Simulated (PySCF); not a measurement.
In(F)2(OH)(OH2) (F2H3InO2), SMILES O.[OH][In]([F])[F] (of its parts, which are bonded in the computed structure), neutral, multiplicity 1.

Geometry: B3LYP-D3(BJ)/def2-SVP. The def2 effective core potentials stand for the cores of In; spin–orbit coupling is left out. One conformer was computed; it need not be the lowest.

Two levels are set side by side: TDA-PBE/def2-SVPD (PySCF) and TDA-CAM-B3LYP/def2-SVPD (PySCF). Vertical, same geometry. The lowest singlet is HOMO→LUMO 99 % with PBE and HOMO→LUMO 94 % with the other functional; states are paired by order. Differences are taken from unrounded values.

```
quantity                               TDA-CAM-B3LYP  TDA-PBE  TDA-PBE minus TDA-CAM-B3LYP
-------------------------------------  -------------  -------  ---------------------------
lowest singlet excitation (eV)                  5.41     4.34                        -1.06
lowest triplet excitation (TDA) (eV)            4.89     3.94                        -0.95
first bright state (f over 0.05) (eV)           6.51     5.91                        -0.60
its oscillator strength                         0.15     0.05                        -0.10
```

A lower first singlet is the usual sign of a functional without exact exchange. Differences between two approximate levels are no errors against the true value.

Rough cost on one machine, each run with all the roots and properties that it gave: TDA-CAM-B3LYP against TDA-PBE about 3 times.
